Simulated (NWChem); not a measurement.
Molecule: AlH2OClF2; SMILES of its parts O.[F][Al]([F])[Cl]

```xyz
7

Al     0.2394    -0.2031     0.0000
F      0.7353    -0.9368     1.4342
F      0.7353    -0.9368    -1.4342
Cl    -0.0725     1.8767     0.0000
O     -1.5149    -1.1224     0.0000
H     -1.4986    -1.7112    -0.7852
H     -1.4986    -1.7112     0.7852
```
Atoms are numbered in this order, from 1.

Program: NWChem. Pople sets run with spherical d functions. The geometry was optimised at PBE-D3(BJ)/def2-SVP. Level M06-L/6-31G*: energy and gradient on several grids; changes count from the extra-fine grid, which is no exact limit either.

```json
[
 {"grid": "xcoarse", "size of the energy change (μHa)": "6000", "largest change of a gradient component (μHa/bohr)": "3000"},
 {"grid": "coarse", "size of the energy change (μHa)": "3000", "largest change of a gradient component (μHa/bohr)": "1000"},
 {"grid": "medium", "size of the energy change (μHa)": "40", "largest change of a gradient component (μHa/bohr)": "300"},
 {"grid": "fine", "size of the energy change (μHa)": "< 10", "largest change of a gradient component (μHa/bohr)": "100"},
 {"grid": "xfine", "size of the energy change (μHa)": "< 10", "largest change of a gradient component (μHa/bohr)": "< 30"}
]
```
